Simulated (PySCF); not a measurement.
**Distorted geometries of Lu(NC)3**

Lu(NC)3 (singlet in the valence; each metal's 4f electrons, 14 of them, lie in its core potential, out of spins and levels). PySCF 2.14.0, RKS BP86, Lu lcecp-1-SVP with ECP60, N def2-SVP, C def2-SVP; non-relativistic Hamiltonian with scalar-relativistic core potentials where named; density fitting; no spin-orbit coupling. Relaxed geometry:

```xyz
7

Lu    0.0000    0.0000    0.0000
N     2.1499    0.0000    0.0000
C     3.3502    0.0000    0.0000
N    -1.0749    1.8619    0.0000
C    -1.6751    2.9014    0.0000
N    -1.0750   -1.8619    0.0000
C    -1.6751   -2.9014    0.0000
```

Task: Order these distorted geometries by energy above the relaxed one, lowest first.
A.
```xyz
7

Lu   -0.0050   -0.1036   -0.0311
N     2.2614   -0.0673   -0.0755
C     3.2894    0.0694   -0.1487
N    -1.0490    1.9621    0.0371
C    -1.5398    2.8725    0.0273
N    -1.1232   -1.8116   -0.0186
C    -1.8337   -2.9215    0.2095
```
B.
```xyz
7

Lu   -0.0784   -0.0220    0.0475
N     2.0675   -0.1073   -0.0469
C     3.3799    0.0308   -0.0160
N    -0.9933    1.9182    0.0478
C    -1.6578    2.9365   -0.0338
N    -0.9788   -1.8638   -0.0666
C    -1.7392   -2.8924    0.0681
```
C.
```xyz
7

Lu    0.0511    0.0173    0.0349
N     2.1770    0.0593    0.0118
C     3.3272    0.0530   -0.1383
N    -1.0393    1.8305    0.0391
C    -1.6527    2.8568   -0.0346
N    -1.1197   -1.8842    0.0083
C    -1.7436   -2.9329    0.0789
```

Result: C (0.17 eV), B (0.97 eV), A (4.72 eV).

Task: Which forces (eV/Å) act in the one that lies 4.72 eV up?

Result: 
```
Lu    1.34   2.92   0.01
N   -27.62  -3.61   1.87
C    26.40   3.46  -1.86
N    13.94 -26.20   0.20
C   -13.30  24.70  -0.25
N    -5.14  -8.10   1.47
C     4.37   6.83  -1.44
```
Forces carry noise of the integration grid, about 0.01 to 0.03 eV/Å.

An lcecp potential fixes the number of 4f electrons, so in runs with it no electron can move into or out of that shell.

Cost: 4 timed runs behind this (inputs of 7 atoms) took 7.1 to 31 s of wall time each, on 2 threads of Intel Xeon Platinum 8375C (Ice Lake). The hosts were shared with other jobs, which can slow a run.
